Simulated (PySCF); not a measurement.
Isomers of C3H6OSi, mass 86.019 u with the commonest isotopes. Method used: CAM-B3LYP/def2-SVPD in PySCF (dipole) on a GFN2-xTB geometry, gas phase. One conformer each, none proved a minimum here; rigid rotors.

Question: Order these by radius of gyration √(Σ m r²/M), largest first.
A. `[CH:1]#[C:2][CH2:3][SiH2:4][OH:5]` with C2–C3–Si4–O5 -53°, C3–Si4–O5–H 45°
B. `C1=CO[SiH2]C1`
C. `C[Si@H]1C=CO1`
D. `[CH3:1][C:2]#[C:3][SiH2:4][OH:5]` with C3–Si4–O5–H 55°
E. `CC1=CO[SiH2]1`
F. `[O:1]=[C:2]1[CH2:3][SiH2:4][CH2:5]1` with O1–C2–C3–Si4 161°, C2–C3–Si4–C5 11°, C3–Si4–C5–C2 -11°, O1–C2–C5–Si4 -161°
G. `[OH:1][Si@@H:2]1[CH:3]=[CH:4][CH2:5]1` with H–O1–Si2–C3 41°

Answer: D (2.038 Å), A (1.734 Å), F (1.560 Å), E (1.540 Å), G (1.517 Å), C (1.493 Å), B (1.412 Å).

Question: Order these by rotational constant B, smallest first.
A. `C[Si@H]1C=CO1`
B. `C1=C(C)[SiH2]O1`
C. `[OH:1][Si@@H:2]1[CH:3]=[CH:4][CH2:5]1` with H–O1–Si2–C3 41°
D. `[O:1]=[C:2]1[CH2:3][SiH2:4][CH2:5]1` with O1–C2–C3–Si4 161°, C2–C3–Si4–C5 11°, C3–Si4–C5–C2 -11°, O1–C2–C5–Si4 -161°
E. `O=C1CC[SiH2]1`
F. `[O:1]=[CH:2][SiH:3]1[CH2:4][CH2:5]1` with O1–C2–Si3–C4 -153°
G. `[CH:1]#[C:2][CH2:3][SiH2:4][OH:5]` with C2–C3–Si4–O5 -53°, C3–Si4–O5–H 45°
H. `[CH3:1][C:2]#[C:3][SiH2:4][OH:5]` with C3–Si4–O5–H 55°
I. `C1=CO[SiH2]C1`

Answer: H (1535 MHz), F (2180 MHz), G (2484 MHz), D (3103 MHz), C (3238 MHz), A (3310 MHz), B (3466 MHz), E (3873 MHz), I (4909 MHz).

Question: Order these by rotational constant A, smallest first.
A. `[O:1]=[C:2]1[CH2:3][SiH2:4][CH2:5]1` with O1–C2–C3–Si4 161°, C2–C3–Si4–C5 11°, C3–Si4–C5–C2 -11°, O1–C2–C5–Si4 -161°
B. `CC1=CO[SiH2]1`
C. `C1=CO[SiH2]C1`
D. `O1[Si@H](C=C1)C`
E. `[CH:1]#[C:2][CH2:3][SiH2:4][OH:5]` with C2–C3–Si4–O5 -53°, C3–Si4–O5–H 45°
F. `O=C1CC[SiH2]1`
G. `[O:1]=[CH:2][SiH:3]1[CH2:4][CH2:5]1` with O1–C2–Si3–C4 -153°
H. `[CH3:1][C:2]#[C:3][SiH2:4][OH:5]` with C3–Si4–O5–H 55°

Answer: F (6206 MHz), C (6910 MHz), E (7636 MHz), B (8053 MHz), D (8760 MHz), A (9304 MHz), G (11578 MHz), H (15196 MHz).

```csv
SMILES,point group,Ia (u·Å²),Ib (u·Å²),Ic (u·Å²),κ,μa (D),μb (D),μc (D)
C1=CO[SiH2]C1,Cs,73.13,102.94,166.93,-0.03,0.10,1.30,0.00
C[Si@H]1C=CO1,C1,57.69,152.68,173.11,-0.87,1.10,1.15,0.16
C#CC[SiH2]O,C1,66.18,203.44,247.57,-0.84,0.88,0.39,0.09
O[Si@@H]1C=CC1,–,58.65,156.06,181.45,-0.84,0.92,0.13,1.13
CC#C[SiH2]O,–,33.26,329.16,352.39,-0.99,2.10,0.60,1.03
CC1=CO[SiH2]1,Cs,62.76,145.82,199.30,-0.66,1.17,1.22,0.00
O=C[SiH]1CC1,Cs,43.65,231.83,235.31,-0.99,2.72,0.54,0.00
O=C1CC[SiH2]1,Cs,81.43,130.50,199.84,-0.27,2.90,1.06,0.02
O=C1C[SiH2]C1,Cs,54.32,162.88,201.57,-0.82,3.24,0.00,0.62
```

Timing: 9 timed runs behind this (TDDFT CAM-B3LYP/def2-SVPD; inputs of 11 atoms) needed 19 to 31 s of wall time each (median 24 s), on one thread of Arm Neoverse N1 or Arm Neoverse V1. The hosts were shared with other jobs.
